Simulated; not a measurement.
Species: No LX. Configuration: [Kr] 4d7.

Calculated with a radial shooting solver on a logarithmic mesh with Libxc functionals: non-relativistic Kohn-Sham, LB94 model potential, spin-polarised, spherical densities, point nucleus; open shells are filled with parallel spins first (spin-orbit coupling, left out, can overturn this in heavy ions); relativity is left out, which matters for an element this heavy.

Energy parts (eV):
kinetic: 819567.21
electron-nucleus: -1787357.95
Hartree: 159119.26
(The LB94 potential has no energy functional, so no total or exchange-correlation energy is given.)

Orbitals (lengths in bohr, moments of r in powers of bohr; r(90%) holds 90 % of the orbital's charge):
orbital  occ.  eigenvalue (eV)  r(90%)
1s down     1        -127989.7  0.0263
1s up       1        -127989.4  0.0263
2s up       1        -25368.79  0.0943
2s down     1        -25366.05  0.0943
2p up       3        -24736.96  0.0836
2p down     3        -24735.48  0.0836
3s down     1        -8922.758   0.218
3s up       1        -8922.553   0.218
3p up       3        -8617.083   0.210
3p down     3        -8616.402   0.210
3d up       5        -8051.590   0.187
3d down     5        -8048.612   0.187
4s up       1        -4287.353   0.413
4s down     1        -4278.923   0.413
4p up       3        -4143.136   0.410
4p down     3        -4134.846   0.410
4d up       5        -3884.463   0.399
4d down     2        -3877.156   0.399

The highest occupied level is 4d down at -3877.2 eV. The density falls to 0.001 e/bohr^3 at r = 0.79 bohr. Summed over all electrons, <r^2> = 1.755 bohr^2, which gives a Langevin (diamagnetic) susceptibility term of -1.39 x 10^-6 cm^3/mol. For comparison, the ionisation energy in NIST's Atomic Spectra Database is 3878 eV (theoretical). In exact Kohn-Sham theory the highest level is minus the ionisation energy, but local and semilocal functionals leave it too shallow, through self-interaction and a potential that decays too fast; potentials with the right tail come closer. Spin moment in Bohr magnetons: 3.

The calculation behind this needed 0.13 s (wall time) on one thread (processor not recorded).
